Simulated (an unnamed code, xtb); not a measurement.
One start relaxed at several levels (xtb for GFN2-xTB, else the unnamed code in def2-TZVP with def2 ECPs; correlated levels with the program's default frozen cores; the unnamed code runs restricted): SnI2 (intended: SMILES [I][Sn][I]), every atom displaced at random, sigma 0.10 A.

```xyz
3

Sn     0.2661     0.5699     0.6608
I      1.4978     0.1961    -1.5288
I     -1.7638    -0.7660     0.8681
```
Charge 0, spin multiplicity 1.

MP2 started from a stationary point reached with PBE0-D3(BJ)/def2-TZVP with def2 ECPs. Bonds are judged by distance (1.2 times the sum of covalent radii, 1.32 for bridging hydrogen, 1.5 where pieces are held stiffly; atoms across a flat four-ring of two O, N, S or halogen bridges, and doubly bridged s-block atoms, are not joined).

| level | first stationary point | lowering from it (kcal/mol) | final structure | point group | I–Sn bonds (Å) | lowest mode (cm⁻¹) | rough cost (core-s, shared machine) |
|---|---|---|---|---|---|---|---|
| GFN2-xTB | minimum | 0.0 | same bonds | C2v | 2.735 | 58 | - |
| PBE0-D3(BJ) | minimum | 0.0 | same bonds | C2v | 2.727 | 59 | 100 |
| MP2 | minimum | 0.0 | same bonds | C2v | 2.703 | 62 | 200 (from a pre-relaxed start) |
